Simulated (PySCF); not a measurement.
Molecule: SMILES O=C[SiH2]C=C, C₃H₆OSi.

Numbering as in the mapped SMILES `[CH2:1]=[CH:2][SiH2:3][CH:4]=[O:5]`; H(Xn) means a hydrogen on atom n. Ha(C1) is cis to Si3; Hb(C1) is trans to Si3.

Spin–spin couplings on one PBE0-D3(BJ)/def2-SVP geometry, PySCF, gas phase, non-relativistic, equivalent pairs averaged (spin–dipole term only in couplings to heteroatoms); isotopes ²⁹Si, ¹H, ¹³C; functional B3LYP.

**Question.** How do the couplings (Hz) change with the basis set? Times are CPU seconds on shared hosts with different chips, so compare them loosely. Far from the basis limit: 6-31G*, pcJ-0, def2-TZVP, cc-pVTZ.

**Answer.** 
| basis set | functions | ¹J(Si3,H(Si3)) | ¹J(C1,Ha(C1)) | ¹J(C1,Hb(C1)) | ¹J(C2,H(C2)) | ¹J(C4,H(C4)) | ¹J(C1,C2) | ¹J(C2,Si3) | core-s |
| --- | --- | --- | --- | --- | --- | --- | --- | --- | --- |
| 6-31G* | 86 | -184.0 | 169.2 | 166.1 | 157.2 | 149.4 | 76.8 | -66.5 | 3.8 |
| pcJ-0 | 87 | -217.5 | 146.8 | 147.4 | 138.1 | 136.8 | 48.0 | -50.9 | 5.1 |
| def2-TZVP | 197 | -173.8 | 160.2 | 159.1 | 148.3 | 149.1 | 64.2 | -54.9 | 18 |
| pcJ-1 | 199 | -219.5 | 168.1 | 167.8 | 156.4 | 158.6 | 67.0 | -63.4 | 25 |
| cc-pVTZ | 238 | -159.7 | 151.6 | 151.9 | 141.9 | 145.9 | 72.4 | -55.8 | 23 |

The Fermi-contact term samples the wavefunction at the nucleus, which is why sets with added tight s functions (names with J) are made for couplings.

Hardware used for the timed runs behind this: one thread of AMD EPYC 9R45 or Arm Neoverse V2 (where recorded). Some machines were shared with other jobs.
